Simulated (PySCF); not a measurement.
Al(Cl)(Br)(vinyl) (C2H3AlBrCl), SMILES [Br][Al]([CH]=C)[Cl]. Atoms are numbered in the order given.

```xyz
8

Al    -0.1759    -0.6359     0.0000
Cl     1.2280    -2.2113     0.0000
Br     0.5988     1.4932     0.0000
C     -2.0840    -0.9600     0.0000
C     -2.9742     0.0578     0.0000
H     -2.4782    -1.9940     0.0000
H     -4.0666    -0.1124     0.0000
H     -2.6533     1.1152     0.0000
```

Geometry optimised at PBE-D3(BJ)/def2-SVP. The structure was generated by enumeration; whether it is a known compound was not checked. The values are those of a single conformer.

Two levels are set side by side: PBE/pcSseg-1 (PySCF) and KT2/pcSseg-1 (PySCF). GIAO shifts against HCl (³⁵Cl), TMS (¹H), TMS (¹³C) at the same level; non-relativistic, no solvent, atoms listed together averaged. Without spin–orbit terms, shifts of atoms bonded to Cl or Br come out too high at both levels. Differences are taken from unrounded values.

| quantity | PBE |
|---|---|
| δ(³⁵Cl) of Cl2 (ppm) | 87.1 |
| δ(¹³C) of C4 (ppm) | 145.9 |
| δ(¹³C) of C5 (ppm) | 161.5 |
| δ(¹H) of H6 (ppm) | 6.71 |

Q: These are the PBE values. What does KT2 give? (An estimate is asked for; the answer gives what the named calculation found.)

A: 
```
quantity                KT2  PBE minus KT2
--------------------  -----  -------------
δ(³⁵Cl) of Cl2 (ppm)   87.0            0.1
δ(¹³C) of C4 (ppm)    136.2            9.7
δ(¹³C) of C5 (ppm)    151.6            9.9
δ(¹H) of H6 (ppm)      6.47           0.24
```

Rough cost on one machine, each run with all the roots and properties that it gave: KT2 against PBE within a factor of 2.
